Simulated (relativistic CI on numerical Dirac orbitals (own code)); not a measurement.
**Md⁷⁸⁺: q coefficients and field-shift factors**

Method of calculation: Dirac-Coulomb-Breit CI, separate exchange-only KLI orbitals for each configuration, derivatives by finite differences, unscaled Slater integrals, QED left out (own radial code, finite nucleus).

Configurations in the expansion (outside the closed core [Ne]): 3s2.3p6.3d5, 3s2.3p5.3d6, 3s2.3p4.3d7, 3s.3p6.3d6, 3p6.3d7, 3s.3p5.3d7, 3s2.3p6.3d4.4s, 3s2.3p6.3d3.4s2. Levels of other configurations are missing.

With x = (α/α₀)² − 1 an excitation energy changes as ω = ω₀ + qx; K = 2q/ω₀ is the relative enhancement. Terms are leading LS components, so labels can repeat. The field-shift factor is F = δν/δ⟨r²⟩ for the transition from the lowest level.

Lowest level 3s2.3p6.3d5 2D_5/2.

| Level | ω₀ (cm⁻¹) | q (cm⁻¹) | F (GHz/fm²) |
| --- | --- | --- | --- |
| 3s2.3p6.3d5 6S_5/2 | 2327203 | 2.584e+06 | 320 |
| 3s2.3p6.3d5 2H_11/2 | 2446762 | 2.521e+06 | 322 |
| 3s2.3p6.3d5 4G_7/2 | 2449716 | 2.56e+06 | 321 |
| 3s2.3p6.3d5 4D_3/2 | 2486803 | 2.587e+06 | 321 |
| 3s2.3p6.3d5 2G_9/2 | 2533872 | 2.551e+06 | 323 |
| 3s2.3p6.3d5 2D_5/2 | 2592834 | 2.57e+06 | 323 |
| 3s2.3p6.3d5 2F_7/2 | 2640664 | 2.568e+06 | 323 |
| 3s2.3p6.3d5 2S_1/2 | 2672584 | 2.608e+06 | 324 |
| 3s2.3p6.3d5 2D_3/2 | 2894192 | 2.618e+06 | 335 |
| 3s2.3p6.3d5 6S_5/2 | 4765573 | 5.167e+06 | 639 |
| 3s2.3p6.3d5 4G_11/2 | 4856370 | 5.111e+06 | 642 |
| 3s2.3p6.3d5 4D_7/2 | 4871081 | 5.15e+06 | 639 |
| 3s2.3p6.3d5 4G_9/2 | 4887300 | 5.127e+06 | 640 |

At this charge energies of transitions that change n are usually good to better than 1 %, and those within a shell (Δn = 0) to a few per cent.

Question: Which transition from the lowest level has the largest |K|?

Answer: 3s2.3p6.3d5 6S_5/2 at 2327203 cm⁻¹, K = 2.22.
